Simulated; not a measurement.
Species: Pa11.5+. Configuration: [Xe] 4f14 5d(3/2: 4, 5/2: 5.5) 6s2 (fractional occupations, a model configuration). Method: Dirac Kohn-Sham, PBE, spin-unpolarised, spherical densities, finite nucleus; Fermi nuclear charge, rms radius 5.6995 fm; computed with a radial shooting solver on a logarithmic mesh with Libxc functionals.

Radial electron density D(r) = 4 pi r^2 rho(r):

```
   r/bohr * D(r) (the largest magnitude, 175, reaches the edge; | marks zero)
 0.001967 |               *
 0.002624 |                    *
 0.003472 |                           *
 0.004593 |                                  *
 0.006127 |                                        *
 0.008106 |                                           *
  0.01081 |                                          *
  0.01431 |                                       *
  0.01893 |                                      *
  0.02525 |                                          *
   0.0334 |                                                  *
  0.04455 |                                                      *
  0.05895 |                                                *
  0.07799 |                                           *
    0.104 |                                                  *
   0.1376 |                                                 *
   0.1836 |                                  *
   0.2429 |                                 *
   0.3214 |                                    *
   0.4286 |                      *
   0.5672 |            *
   0.7564 |         *
    1.001 |     *
    1.324 | *
    1.766 *
    2.337 *
    3.117 *
```

D(r) has 4 maxima, at r = 0.00899, 0.0428, 0.119, 0.297 bohr, and minima at 0.0183, 0.0755, 0.212 bohr, inside which lie 2.06, 10.92, 30.11 electrons.

Cost: the calculation behind this took 0.21 s on one thread (processor not recorded).
